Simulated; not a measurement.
Cost and result up the ladder for ZnMe(SeMe) (C2H6SeZn) (10 atoms). Total charge 0; singlet. Geometry: PBE-D4/def2-SVP.

Cartesian coordinates in Å:
```
Zn 0.067 0.257 0.939
C 0.001 -1.292 2.111
H 0.873 -1.958 1.943
H -0.922 -1.883 1.939
H 0.011 -0.979 3.175
Se 0.141 2.090 -0.464
C -0.021 1.066 -2.161
H 0.825 0.367 -2.295
H 0.005 1.814 -2.975
H -0.980 0.518 -2.213
```

The program on 4 threads of Intel Xeon Platinum 8259CL on a shared host. Times are rough, and most runs start from the orbitals of an earlier one. ωB97M-V/def2-TZVP serves as the yardstick here, not as an exact answer. Differences are given only for rows in sets of like size (and for xTB, whose basis is part of the method), since another set adds its own error. Binding counts from free atoms at the same level (Zn singlet, C triplet, H doublet, Se triplet; other spins of the atoms weren't run), without zero-point energy or a counterpoise term.

The 6-31G sets use Cartesian d functions. B3LYP takes the VWN-RPA correlation. HSE06 is defined as in plane-wave codes, on full-range PBE exchange. Correlated methods freeze 20 core orbitals; core or outer-core shells of Se are correlated, in sets that lack core-valence functions.

Correlated methods converge slowly with the basis.

```
                            level  functions  wall time
                  PBE-D4/def2-SVP        121      1.5 s
                   B3LYP-D4/6-31G         88        2 s
                 PBE0-D4/def2-SVP        121      2.1 s
                BLYP-D4/def2-TZVP        194      2.2 s
              revPBE-D4/def2-TZVP        194      2.3 s
                 PBE-D4/def2-TZVP        194      2.4 s
                PBE-D4/def2-TZVPD        236      3.5 s
                PBE0-D4/def2-TZVP        194      4.2 s
r2SCAN-D4/def2-TZVP (with forces)        194      5.5 s
               HSE06-D4/def2-TZVP        194      5.5 s
             r2SCAN0-D4/def2-TZVP        194      5.5 s
             r2SCAN-D4/def2-TZVPD        236        6 s
                ωB97M-V/def2-TZVP        194       10 s
                CCSD(T)/def2-TZVP        194       75 s
```

Estimate what each level gives for the binding energy per atom (eV).


```
                            level  binding energy per atom (eV)  difference from ωB97M-V/def2-TZVP (eV)
                  PBE-D4/def2-SVP                          3.44                                       –
                   B3LYP-D4/6-31G                          3.37                                       –
                 PBE0-D4/def2-SVP                          3.40                                       –
                BLYP-D4/def2-TZVP                          3.31                                   -0.03
              revPBE-D4/def2-TZVP                          3.33                                   -0.02
                 PBE-D4/def2-TZVP                          3.40                                    0.05
                PBE-D4/def2-TZVPD                          3.41                                    0.06
                PBE0-D4/def2-TZVP                          3.37                                    0.02
r2SCAN-D4/def2-TZVP (with forces)                          3.38                                    0.03
               HSE06-D4/def2-TZVP                          3.37                                    0.02
             r2SCAN0-D4/def2-TZVP                          3.34                                   -0.01
             r2SCAN-D4/def2-TZVPD                          3.38                                    0.03
                ωB97M-V/def2-TZVP                          3.35                                    0.00
                CCSD(T)/def2-TZVP                          3.24                                   -0.11
```
